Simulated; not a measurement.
Isolated molecules relaxed with PBE0-D4/def2-TZVP; ΔE leaves out vibrations. CCSD(T)/CBS is the MP2 limit (def2-TZVPP, def2-QZVPP) plus CCSD(T) − MP2 in def2-TZVPP, frozen cores. Functionals use def2-TZVPP. B3LYP here is the variant with VWN-RPA as its local correlation; programs differ in this. One conformer a species, not always the lowest.

Reaction (redistribution): `F[SiH2]O[SiH](Cl)Cl` + `O[SiH2]C[SiH](O)O` → `O[SiH](O)C[SiH](Cl)Cl` + `O[SiH2]O[SiH2]F`

| level | ΔE (kJ/mol) | difference from CCSD(T)/CBS |
| --- | --- | --- |
| r2SCAN-D4 | -10.6 | 2.2 |
| B3LYP-D4 | -11.4 | 1.4 |
| PBE | -10.3 | 2.5 |
| PBE0 | -10.6 | 2.2 |
| HF/def2-TZVPP | -13.1 | -0.3 |
| MP2/def2-TZVPP | -14.1 | -1.3 |
| SCS-MP2/def2-TZVPP | -14.1 | -1.3 |
| CCSD/def2-TZVPP | -12.4 | 0.4 |
| MP2/def2-QZVPP | -14.3 | -1.5 |
| CCSD/CBS(def2) | -12.7 | 0.1 |
| CCSD(T)/CBS | -12.8 | 0 |

Largest T1 diagnostic among the species: 0.012.

CCSD(T)/CBS has its own doubt, a few kJ/mol and more with outer-core shells, so smaller differences from it don't rank the levels.

Wall-clock time of a run on species here: PBE0-D4/def2-TZVP vibrational analysis, 2 min. It ran on 4 threads of Arm Neoverse V1. Shared host; development build.
